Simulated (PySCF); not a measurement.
Geometry:
```json
{"atom": "Zr1", "x (Å)": "0.249", "y (Å)": "0.192", "z (Å)": "-0.163"}
{"atom": "O2", "x (Å)": "1.484", "y (Å)": "1.251", "z (Å)": "-1.198"}
{"atom": "C3", "x (Å)": "2.520", "y (Å)": "1.826", "z (Å)": "-1.908"}
{"atom": "O4", "x (Å)": "-0.135", "y (Å)": "-1.515", "z (Å)": "-0.970"}
{"atom": "C5", "x (Å)": "-0.495", "y (Å)": "-2.763", "z (Å)": "-1.438"}
{"atom": "O6", "x (Å)": "0.900", "y (Å)": "-0.080", "z (Å)": "1.632"}
{"atom": "C7", "x (Å)": "1.233", "y (Å)": "-0.253", "z (Å)": "2.960"}
{"atom": "N8", "x (Å)": "-1.515", "y (Å)": "1.274", "z (Å)": "-0.080"}
{"atom": "Si9", "x (Å)": "-3.034", "y (Å)": "0.683", "z (Å)": "0.511"}
{"atom": "H10", "x (Å)": "2.287", "y (Å)": "2.875", "z (Å)": "-2.165"}
{"atom": "H11", "x (Å)": "3.458", "y (Å)": "1.826", "z (Å)": "-1.323"}
{"atom": "H12", "x (Å)": "2.710", "y (Å)": "1.284", "z (Å)": "-2.852"}
{"atom": "H13", "x (Å)": "-1.572", "y (Å)": "-2.953", "z (Å)": "-1.278"}
{"atom": "H14", "x (Å)": "0.067", "y (Å)": "-3.563", "z (Å)": "-0.922"}
{"atom": "H15", "x (Å)": "-0.295", "y (Å)": "-2.857", "z (Å)": "-2.520"}
{"atom": "H16", "x (Å)": "0.555", "y (Å)": "0.317", "z (Å)": "3.621"}
{"atom": "H17", "x (Å)": "2.264", "y (Å)": "0.090", "z (Å)": "3.162"}
{"atom": "H18", "x (Å)": "1.169", "y (Å)": "-1.317", "z (Å)": "3.254"}
{"atom": "H19", "x (Å)": "-1.525", "y (Å)": "2.244", "z (Å)": "-0.393"}
{"atom": "H20", "x (Å)": "-2.802", "y (Å)": "-0.730", "z (Å)": "0.955"}
{"atom": "H21", "x (Å)": "-4.121", "y (Å)": "0.670", "z (Å)": "-0.524"}
{"atom": "H22", "x (Å)": "-3.566", "y (Å)": "1.455", "z (Å)": "1.682"}
```

Geometry: PBE0-D3(BJ)/def2-SVP; GIAO shifts from PySCF, gas phase, scalar relativity only through the core potential, averaged over equivalent atoms.

At wB97X-D/pcSseg-1 (def2-TZVP on Zr) (248 basis functions, 3.7 min wall time on 1 thread of an Intel Xeon, shared host):
| atoms | δ (ppm) |
| --- | --- |
| O2/O4/O6 | 170.6 |
| C3/C5/C7 | 60.4 |
| N8 | 101.6 |
| Si9 | -61.7 |
| H20/H21/H22 | 4.64 |
| H10/H11/H12/H13/H14/H15/H16/H17/H18 | 3.92 |
| H19 | 2.49 |

Referencing at the same level of theory: $^{17}$O (333.19 ppm) vs H2O; $^{13}$C (184.54 ppm) and $^{29}$Si (352.93 ppm) and $^{1}$H (31.38 ppm) against TMS; $^{15}$N (263.98 ppm) against NH3.

Problem. Predict the values at PBE0/pcSseg-1 (def2-TZVP on Zr) on the same geometry.

Solution. 
| atoms | δ at PBE0/pcSseg-1 (def2-TZVP on Zr) | change |
| --- | --- | --- |
| O2/O4/O6 | 183.9 | +13.3 |
| C3/C5/C7 | 61.3 | +0.9 |
| N8 | 109.5 | +7.9 |
| Si9 | -62.5 | -0.8 |
| H20/H21/H22 | 4.73 | +0.09 |
| H10/H11/H12/H13/H14/H15/H16/H17/H18 | 4.01 | +0.09 |
| H19 | 2.62 | +0.13 |

Scale: H2O for $^{17}$O (σref 334.56); $^{13}$C (σref 184.41) and $^{29}$Si (σref 351.99) and $^{1}$H (σref 31.27) vs TMS; NH3 for $^{15}$N (σref 265.67) (reference shieldings calculated alike).

The largest change is at O2/O4/O6 (oxygen bonded to C, Zr). Cost: 248 basis functions, 4 min wall time on 1 thread of an Intel Xeon, shared host.

Zr is described by an effective core potential, so it has no shielding of its own here; spin–orbit effects on the atoms bonded to it, which can be large, are absent, and the values of these neighbours are rough. Experimental scales use liquid or dissolved standards, which lie at an offset from isolated NH3 (liquid NH3: subtract about 20 ppm) and H2O (liquid H2O: subtract about 36 ppm).
